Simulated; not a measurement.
The numbers below are computed, except where a source is named.
Cs22+, 33 electrons, occupied as [Ar] 3d9 4s2 4p3 4d1 (not the ground configuration). Code: a radial shooting solver on a logarithmic mesh with Libxc functionals. Model: scalar-relativistic Kohn-Sham, PBEsol, spin-unpolarised, spherical densities, finite nucleus; Fermi nuclear charge, rms radius 4.8041 fm.

Normalised radial functions P(r) = r R(r), r in bohr:

```
   r/bohr * 3d, o 4s, + 4d (the largest magnitude, 1.98, reaches the edge; | marks zero, & curves that meet)
  0.00117                             &o
 0.001487                             & o
 0.001905                             & o
 0.002442                             & o
 0.003104                             &  o
 0.003977                             &  o
 0.005097                             &   o
 0.006531                             &   o
 0.008303                             &    o
  0.01064                             &    o
  0.01363                             &    o
  0.01733                             &    o
  0.02221                             +* o
  0.02846                             |&
  0.03618                            o|+*
  0.04637                        o    | + *
  0.05942                      o      |  +  *
  0.07614                     o       |    +    *
   0.0968                       o     |       +     *
    0.124                            o|         +         *
    0.159                             |      o    +           *
   0.2021                             |          +o              *
    0.259                             |     +    o              *
   0.3318                           + | o                  *
   0.4218                  &          |             *
   0.5406         o +                 |      *
   0.6927          &                  |  *
   0.8877                +o           |*
    1.128                       + o   *
    1.446                           +o*
    1.853                             &
```

3d: eigenvalue -1360.4 eV, 0 radial nodes, <r> = 0.265 bohr, 90 % of the charge inside 0.413 bohr. 4s: eigenvalue -767.36 eV, 3 radial nodes at r = 0.0323, 0.128, 0.345 bohr, <r> = 0.621 bohr, 90 % of the charge inside 0.879 bohr. 4d: eigenvalue -603.56 eV, 1 radial node at r = 0.316 bohr, <r> = 0.652 bohr, 90 % of the charge inside 0.949 bohr.

Timing: the calculation behind this took 0.1 s (wall time) on one thread (processor not recorded).
